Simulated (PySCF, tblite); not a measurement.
Isomers of C5H10F3NSi, one GFN2-xTB conformer each. Single-point energies are computed at PBE0/pcSseg-1 (PySCF, gas phase, no added dispersion term), electronic only.

| SMILES | GFN2-xTB relative energy (kJ/mol) |
| --- | --- |
| C[C@@H]1CN[Si@H](C(F)(F)F)C1 | 77.3 |
| C[C@@H]1C[C@@H](C(F)(F)F)N[SiH2]1 | 37.4 |
| C=CN([SiH3])[C@H](C)C(F)(F)F | 99.1 |
| FC(F)(F)[C@H]1CCN([SiH3])C1 | 6.9 |
| FC(F)(F)[C@@H]1CCCN1[SiH3] | 0.0 |
| FC(F)(F)C[C@@H]1CN[SiH2]C1 | 44.2 |
| CC(C)[SiH2]/N=C\C(F)(F)F | 167.9 |

Conformers: `[CH3:1][C@@H:2]1[CH2:3][NH:4][Si@H:5]([C:6]([F:7])([F:8])[F:9])[CH2:10]1` with C1–C2–C3–N4 -78°, C2–C3–N4–Si5 -38°, C3–N4–Si5–C6 138°, N4–Si5–C10–C2 8°; `[CH3:1][C@@H:2]1[CH2:3][C@@H:4]([C:5]([F:6])([F:7])[F:8])[NH:9][SiH2:10]1` with C1–C2–C3–C4 -155°, C2–C3–C4–C5 -82°, C3–C4–N9–Si10 -31°, C4–N9–Si10–C2 11°; `[CH2:1]=[CH:2][N:3]([SiH3:4])[C@H:5]([CH3:6])[C:7]([F:8])([F:9])[F:10]` with C1–C2–N3–Si4 -169°, C2–N3–C5–C6 -92°; `[F:1][C:2]([F:3])([F:4])[C@H:5]1[CH2:6][CH2:7][N:8]([SiH3:9])[CH2:10]1` with C2–C5–C6–C7 130°, C5–C6–C7–N8 -32°, C6–C7–N8–Si9 -106°, C7–N8–C10–C5 -36°; `[F:1][C:2]([F:3])([F:4])[C@@H:5]1[CH2:6][CH2:7][CH2:8][N:9]1[SiH3:10]` with C2–C5–C6–C7 -127°, C5–C6–C7–C8 27°, C6–C7–C8–N9 -39°, C7–C8–N9–Si10 -159°; `[F:1][C:2]([F:3])([F:4])[CH2:5][C@@H:6]1[CH2:7][NH:8][SiH2:9][CH2:10]1` with C2–C5–C6–C7 -64°, C5–C6–C7–N8 -164°, C6–C7–N8–Si9 30°, C7–N8–Si9–C10 -8°, N8–Si9–C10–C6 -16°; `[CH3:1][CH:2]([CH3:3])[SiH2:4]/[N:5]=[CH:6]\[C:7]([F:8])([F:9])[F:10]` with C1–C2–Si4–N5 61°, C2–Si4–N5–C6 112°.

Question: What does PBE0/pcSseg-1 give for the same structures?

Answer: 
| SMILES | PBE0/pcSseg-1 E (Eh) | PBE0/pcSseg-1 (kJ/mol) | GFN2-xTB (kJ/mol) | point group |
| --- | --- | --- | --- | --- |
| C[C@@H]1C[C@@H](C(F)(F)F)N[SiH2]1 | -839.60355 | 0.0 | 37.4 | C1 |
| FC(F)(F)C[C@@H]1CN[SiH2]C1 | -839.60333 | 0.6 | 44.2 | C1 |
| C[C@@H]1CN[Si@H](C(F)(F)F)C1 | -839.59991 | 9.6 | 77.3 | C1 |
| FC(F)(F)[C@@H]1CCCN1[SiH3] | -839.58626 | 45.4 | 0.0 | C1 |
| FC(F)(F)[C@H]1CCN([SiH3])C1 | -839.58176 | 57.2 | 6.9 | C1 |
| CC(C)[SiH2]/N=C\C(F)(F)F | -839.56143 | 110.6 | 167.9 | C1 |
| C=CN([SiH3])[C@H](C)C(F)(F)F | -839.55654 | 123.4 | 99.1 | C1 |

GFN2-xTB puts FC(F)(F)[C@@H]1CCCN1[SiH3] lowest instead; measured from each level's own lowest isomer, the values differ by up to 67.7 kJ/mol (C[C@@H]1CN[Si@H](C(F)(F)F)C1: 77.3 against 9.6). As drawn, the lowest has an N–H bond and an Si–C bond, which the highest lacks; the highest has a C=C bond outside aromatic rings, which the lowest lacks. Neighbours about 10 kJ/mol apart or less (C[C@@H]1C[C@@H](C(F)(F)F)N[SiH2]1 and FC(F)(F)C[C@@H]1CN[SiH2]C1; FC(F)(F)C[C@@H]1CN[SiH2]C1 and C[C@@H]1CN[Si@H](C(F)(F)F)C1) can change places with a better method, another conformer or zero-point energy.

Question: Which frontier levels, dipoles and rotational constants go with these structures?

Answer: 
| SMILES | HOMO (eV, PBE0/pcSseg-1) | LUMO (eV) | dipole (D) | A, B, C (MHz) |
| --- | --- | --- | --- | --- |
| C[C@@H]1C[C@@H](C(F)(F)F)N[SiH2]1 | -7.17 | 0.48 | 1.67 | 1963, 836.9, 719.5 |
| FC(F)(F)C[C@@H]1CN[SiH2]C1 | -6.72 | 0.66 | 2.05 | 2838, 548.5, 512.1 |
| C[C@@H]1CN[Si@H](C(F)(F)F)C1 | -7.10 | 0.52 | 3.46 | 1977, 749.5, 711.4 |
| FC(F)(F)[C@@H]1CCCN1[SiH3] | -6.76 | 0.62 | 2.40 | 1413, 1127, 754.5 |
| FC(F)(F)[C@H]1CCN([SiH3])C1 | -6.66 | 0.53 | 2.16 | 1920, 797.0, 705.8 |
| CC(C)[SiH2]/N=C\C(F)(F)F | -7.68 | -1.69 | 1.10 | 2196, 610.4, 576.9 |
| C=CN([SiH3])[C@H](C)C(F)(F)F | -6.31 | 0.53 | 1.56 | 1487, 933.2, 759.4 |

Question: What happens when harmonic zero-point energies from GFN2-xTB frequencies are added?

Answer: 
```json
{"SMILES": "C[C@@H]1C[C@@H](C(F)(F)F)N[SiH2]1", "ZPE (kJ/mol)": "385.8", "electronic (kJ/mol)": "0.0", "with ZPE (kJ/mol)": "0.1"}
{"SMILES": "FC(F)(F)C[C@@H]1CN[SiH2]C1", "ZPE (kJ/mol)": "385.1", "electronic (kJ/mol)": "0.6", "with ZPE (kJ/mol)": "0.0"}
{"SMILES": "C[C@@H]1CN[Si@H](C(F)(F)F)C1", "ZPE (kJ/mol)": "390.6", "electronic (kJ/mol)": "9.6", "with ZPE (kJ/mol)": "14.4"}
{"SMILES": "FC(F)(F)[C@@H]1CCCN1[SiH3]", "ZPE (kJ/mol)": "379.8", "electronic (kJ/mol)": "45.4", "with ZPE (kJ/mol)": "39.5"}
{"SMILES": "FC(F)(F)[C@H]1CCN([SiH3])C1", "ZPE (kJ/mol)": "380.0", "electronic (kJ/mol)": "57.2", "with ZPE (kJ/mol)": "51.5"}
{"SMILES": "CC(C)[SiH2]/N=C\\C(F)(F)F", "ZPE (kJ/mol)": "375.8", "electronic (kJ/mol)": "110.6", "with ZPE (kJ/mol)": "100.7"}
{"SMILES": "C=CN([SiH3])[C@H](C)C(F)(F)F", "ZPE (kJ/mol)": "371.6", "electronic (kJ/mol)": "123.4", "with ZPE (kJ/mol)": "109.3"}
```

The zero-point energies span 19.0 kJ/mol. FC(F)(F)C[C@@H]1CN[SiH2]C1 becomes the lowest.

Wall times with 20 atoms in the input, where recorded: PBE0/pcSseg-1 NMR shielding in PySCF (7 runs), 36 s to 1.8 min each. They ran on one thread of various Arm Neoverse and Intel Xeon processors (where recorded). Each time covers all that its run computed. Some hosts were shared, so the times are rough.
